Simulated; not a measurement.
Values are calculated unless marked as measured or tabulated.
Correlation energies from several functionals, in hartree. Species: Eu+ [Xe] 4f7 6s1; Ra [Rn] 7s2. Level of theory: non-relativistic Kohn-Sham, exchange-only B88, spin-polarised, spherical densities, point nucleus (a radial shooting solver on a logarithmic mesh with Libxc functionals). Every spin shell is full or empty, so the densities are truly spherical. Functionals are evaluated on that one density, not self-consistently.

functional      Eu+       Ra
PW92        -6.1333  -9.1803
VWN5        -6.1597  -9.2162
PZ          -6.1260  -9.1915
Wigner      -3.2307  -4.7320
PBE         -3.4974  -5.4244
PBEsol      -3.9404  -6.0688
LYP         -3.2175  -4.7543
P86         -3.9516  -6.1061
PW91        -3.7699  -5.8169
AM05        -5.7451  -8.6598
TPSS        -3.4971  -5.4228
revTPSS     -3.5328  -5.4709
SCAN        -3.5381  -5.4660
r2SCAN      -3.5544  -5.4866
B95         -4.3180  -6.7556

Run times: of two timed runs behind this, the shorter took 0.24 s of wall time and the longer 0.27 s, on one thread (processor not recorded).
